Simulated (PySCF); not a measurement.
PySCF input (MN15/def2-TZVPD):

```python
from pyscf import gto, scf, dft

mol = gto.M(
    atom='''
    Al   -0.00000000   -0.00000000   -0.12227900
    H     0.00000000    0.00000000    1.58962694
    ''',
    basis='def2-tzvpd',
    charge=-1,
    spin=1,
    symmetry='C2v',
    verbose=4,
)

mf = dft.UKS(mol, xc='mn15').density_fit(auxbasis='def2-universal-jkfit')
mf.grids.level = 4
mf.conv_tol = 1e-9
mf.max_cycle = 100
mf.max_memory = 1500
mf.kernel()
if not mf.converged:
    mf = mf.newton()
    mf.kernel(mf.make_rdm1())
mf.analyze()
```

Output:

```
PySCF version 2.14.0

[INPUT] verbose = 4
[INPUT] num. atoms = 2
[INPUT] num. electrons = 15
[INPUT] charge = -1
[INPUT] spin (= nelec alpha-beta = 2S) = 1
[INPUT] symmetry C2v subgroup None
[INPUT] Mole.unit = angstrom
[INPUT] Symbol           X                Y                Z      unit          X                Y                Z       unit  Magmom
[INPUT]  1 Al     0.000000000000   0.000000000000  -0.122279000000 AA    0.000000000000   0.000000000000  -0.231073820786 Bohr   0.0
[INPUT]  2 H      0.000000000000   0.000000000000   1.589626940000 AA    0.000000000000   0.000000000000   3.003959556830 Bohr   0.0

nuclear repulsion = 4.01850567909122
point group symmetry = Coov, use subgroup C2v
symmetry origin: [ 0.00000000e+00  0.00000000e+00 -8.09882624e-09]
symmetry axis x: [1. 0. 0.]
symmetry axis y: [0. 1. 0.]
symmetry axis z: [0. 0. 1.]
num. orbitals of irrep A1 = 24
num. orbitals of irrep A2 = 4
num. orbitals of irrep B1 = 12
num. orbitals of irrep B2 = 12
number of shells = 20
number of NR pGTOs = 80
number of NR cGTOs = 52
basis = def2-tzvpd
ecp = {}

******** <class 'pyscf.df.df_jk.DFSymAdaptedUKS'> ********
method = DFSymAdaptedUKS
initial guess = minao
damping factor = 0
level_shift factor = 0
DIIS = <class 'pyscf.scf.diis.CDIIS'>
diis_start_cycle = 1
diis_space = 8
diis_damp = 0
SCF conv_tol = 1e-09
SCF conv_tol_grad = None
SCF max_cycles = 100
direct_scf = False
number electrons alpha = 8  beta = 7
XC library pyscf.dft.libxc version 7.1.2
    S. Lehtola, C. Steigemann, M. J. T. Oliveira, and M. A. L. Marques,  SoftwareX 7, 1–5 (2018)
XC functionals = mn15
    H. S. Yu, X. He, S. L. Li, and D. G. Truhlar,  Chem. Sci. 7, 5032–5051 (2016)
    H. S. Yu, X. He, S. L. Li, and D. G. Truhlar,  Chem. Sci. 7, 5032–5051 (2016)
radial grids:
    Treutler-Ahlrichs [JCP 102, 346 (1995); DOI:10.1063/1.469408] (M4) radial grids

becke partition: Becke, JCP 88, 2547 (1988); DOI:10.1063/1.454033
pruning grids: <function nwchem_prune>
grids dens level: 4
symmetrized grids: C2v
atomic radii adjust function: <function treutler_atomic_radii_adjust>
small_rho_cutoff = 0
Freeze 0 electrons in irreps []
    15 free electrons in irreps A1 A2 B1 B2
Set gradient conv threshold to 3.16228e-05
[...]
beta  HOMO (A1) = -0.0151016779803594  LUMO (B2) = 0.143258553490383
  HOMO = 0.0679676996477  LUMO = 0.134890146286  gap/eV = 1.82105
Extra cycle  E= -242.875553014436  delta_E= -3.82e-11  |g|= 1.84e-06  |ddm|= 2.89e-05
converged SCF energy = -242.875553014436  <S^2> = 0.75540226  2S+1 = 2.005395
**** SCF Summaries ****
Total Energy =                        -242.875553014435752
Nuclear Repulsion Energy =               4.018505679091224
One-electron Energy =                 -348.630512455726887
Two-electron Energy =                  101.736453762199929
Two-electron Coulomb Energy =          120.735272209960101
DFT Exchange-Correlation Energy =      -18.998818447760168
HOMO-LUMO gap [eV] =                     1.821052528869102
Wave-function symmetry = B1
alpha occupancy for each irrep:     A1   A2   B1   B2
                                     5    0    2    1
beta  occupancy for each irrep:     A1   A2   B1   B2
                                     5    0    1    1
**** MO energy ****
alpha MO #1 (A1 #1), energy= -55.0215697164158 occ= 1
alpha MO #2 (A1 #2), energy= -3.82919833281117 occ= 1
alpha MO #3 (B2 #1), energy= -2.5153492013069 occ= 1
alpha MO #4 (B1 #1), energy= -2.51250463569179 occ= 1
alpha MO #5 (A1 #3), energy= -2.50743033099397 occ= 1
alpha MO #6 (A1 #4), energy= -0.178702428398948 occ= 1
alpha MO #7 (A1 #5), energy= -0.0278216060246148 occ= 1
alpha MO #8 (B1 #2), energy= 0.0679676996477045 occ= 1
alpha MO #9 (B2 #2), energy= 0.134890146285691 occ= 0
alpha MO #10 (A1 #6), energy= 0.169136169205789 occ= 0
alpha MO #11 (A1 #7), energy= 0.209089776741477 occ= 0
alpha MO #12 (A2 #1), energy= 0.223812302280924 occ= 0
alpha MO #13 (B1 #3), energy= 0.225723511015534 occ= 0
alpha MO #14 (B2 #3), energy= 0.233395398277736 occ= 0
alpha MO #15 (A1 #8), energy= 0.235549959504304 occ= 0
alpha MO #16 (A1 #9), energy= 0.278183388733739 occ= 0
alpha MO #17 (A1 #10), energy= 0.337385531103889 occ= 0
alpha MO #18 (B1 #4), energy= 0.363385058838969 occ= 0
alpha MO #19 (B2 #4), energy= 0.402534367373129 occ= 0
alpha MO #20 (B1 #5), energy= 0.416238603760663 occ= 0
alpha MO #21 (B2 #5), energy= 0.427019041328852 occ= 0
alpha MO #22 (A2 #2), energy= 0.437058305087029 occ= 0
alpha MO #23 (A1 #11), energy= 0.444933433828561 occ= 0
alpha MO #24 (A1 #12), energy= 0.449084719326444 occ= 0
alpha MO #25 (B1 #6), energy= 0.484981648837137 occ= 0
alpha MO #26 (A1 #13), energy= 0.491403042501753 occ= 0
alpha MO #27 (B2 #6), energy= 0.496644267935038 occ= 0
alpha MO #28 (A1 #14), energy= 0.65653414434623 occ= 0
alpha MO #29 (A1 #15), energy= 0.725789023948606 occ= 0
alpha MO #30 (B1 #7), energy= 0.868324913056336 occ= 0
alpha MO #31 (B2 #7), energy= 0.876655414521616 occ= 0
alpha MO #32 (A1 #16), energy= 0.898348999648658 occ= 0
alpha MO #33 (A2 #3), energy= 0.899361399955288 occ= 0
alpha MO #34 (A1 #17), energy= 0.946900634986116 occ= 0
alpha MO #35 (B1 #8), energy= 0.947416292701817 occ= 0
alpha MO #36 (A2 #4), energy= 0.961032761480562 occ= 0
alpha MO #37 (B1 #9), energy= 0.992004228926795 occ= 0
alpha MO #38 (B2 #8), energy= 0.999970767047907 occ= 0
alpha MO #39 (A1 #18), energy= 1.02965693027886 occ= 0
alpha MO #40 (B2 #9), energy= 1.0548945786508 occ= 0
alpha MO #41 (A1 #19), energy= 1.12802844812684 occ= 0
alpha MO #42 (B1 #10), energy= 1.90765804679403 occ= 0
alpha MO #43 (B2 #10), energy= 1.94609451602353 occ= 0
alpha MO #44 (B1 #11), energy= 2.02881118879387 occ= 0
alpha MO #45 (B2 #11), energy= 2.08161040903334 occ= 0
alpha MO #46 (A1 #20), energy= 2.13581234633784 occ= 0
alpha MO #47 (A1 #21), energy= 2.47587386450164 occ= 0
alpha MO #48 (A1 #22), energy= 2.86633684957121 occ= 0
alpha MO #49 (A1 #23), energy= 6.87687871133735 occ= 0
alpha MO #50 (B1 #12), energy= 8.99645063818415 occ= 0
alpha MO #51 (B2 #12), energy= 9.04066683296066 occ= 0
alpha MO #52 (A1 #24), energy= 9.24370273267059 occ= 0
beta  MO #1 (A1 #1), energy= -55.0201075542201 occ= 1
beta  MO #2 (A1 #2), energy= -3.82772671707259 occ= 1
beta  MO #3 (B2 #1), energy= -2.51483972508066 occ= 1
beta  MO #4 (A1 #3), energy= -2.5069760086833 occ= 1
beta  MO #5 (B1 #1), energy= -2.50692450041714 occ= 1
beta  MO #6 (A1 #4), energy= -0.167658938421109 occ= 1
beta  MO #7 (A1 #5), energy= -0.0151016779803594 occ= 1
beta  MO #8 (B2 #2), energy= 0.143258553490383 occ= 0
beta  MO #9 (B1 #2), energy= 0.168317575304694 occ= 0
beta  MO #10 (A1 #6), energy= 0.178259659351216 occ= 0
beta  MO #11 (A1 #7), energy= 0.219531649666992 occ= 0
beta  MO #12 (B2 #3), energy= 0.234829771857038 occ= 0
beta  MO #13 (B1 #3), energy= 0.244557250972732 occ= 0
beta  MO #14 (A2 #1), energy= 0.245915199801396 occ= 0
beta  MO #15 (A1 #8), energy= 0.25056478565722 occ= 0
beta  MO #16 (A1 #9), energy= 0.282273486469604 occ= 0
beta  MO #17 (A1 #10), energy= 0.353432807665277 occ= 0
beta  MO #18 (B2 #4), energy= 0.413173233452017 occ= 0
beta  MO #19 (B1 #4), energy= 0.428939492651036 occ= 0
beta  MO #20 (B2 #5), energy= 0.431548286681097 occ= 0
beta  MO #21 (B1 #5), energy= 0.458611322891097 occ= 0
beta  MO #22 (A1 #11), energy= 0.460009157776701 occ= 0
beta  MO #23 (A2 #2), energy= 0.494995673793008 occ= 0
beta  MO #24 (A1 #12), energy= 0.499970553562596 occ= 0
beta  MO #25 (B2 #6), energy= 0.50206265526108 occ= 0
beta  MO #26 (A1 #13), energy= 0.511680078127714 occ= 0
beta  MO #27 (B1 #6), energy= 0.531801520452206 occ= 0
beta  MO #28 (A1 #14), energy= 0.670889771945621 occ= 0
beta  MO #29 (A1 #15), energy= 0.739480902677824 occ= 0
beta  MO #30 (A1 #16), energy= 0.978785536417114 occ= 0
beta  MO #31 (A2 #3), energy= 0.990486354078724 occ= 0
beta  MO #32 (B2 #7), energy= 0.992996305558581 occ= 0
beta  MO #33 (B2 #8), energy= 1.01415520977682 occ= 0
beta  MO #34 (B1 #7), energy= 1.01656281233902 occ= 0
beta  MO #35 (A1 #17), energy= 1.02583284240899 occ= 0
beta  MO #36 (B1 #8), energy= 1.03997260215867 occ= 0
beta  MO #37 (B2 #9), energy= 1.0533921309715 occ= 0
beta  MO #38 (A2 #4), energy= 1.05411170289837 occ= 0
beta  MO #39 (A1 #18), energy= 1.0716519308252 occ= 0
beta  MO #40 (B1 #9), energy= 1.09437953406833 occ= 0
beta  MO #41 (A1 #19), energy= 1.18389017132879 occ= 0
beta  MO #42 (B2 #10), energy= 1.94001805530709 occ= 0
beta  MO #43 (B1 #10), energy= 1.95996783577731 occ= 0
beta  MO #44 (B2 #11), energy= 2.08224913206027 occ= 0
beta  MO #45 (B1 #11), energy= 2.1200032647079 occ= 0
beta  MO #46 (A1 #20), energy= 2.13038474592043 occ= 0
beta  MO #47 (A1 #21), energy= 2.47305053175651 occ= 0
beta  MO #48 (A1 #22), energy= 2.86664932982277 occ= 0
beta  MO #49 (A1 #23), energy= 6.89013280280067 occ= 0
beta  MO #50 (B2 #12), energy= 9.03827729479236 occ= 0
```
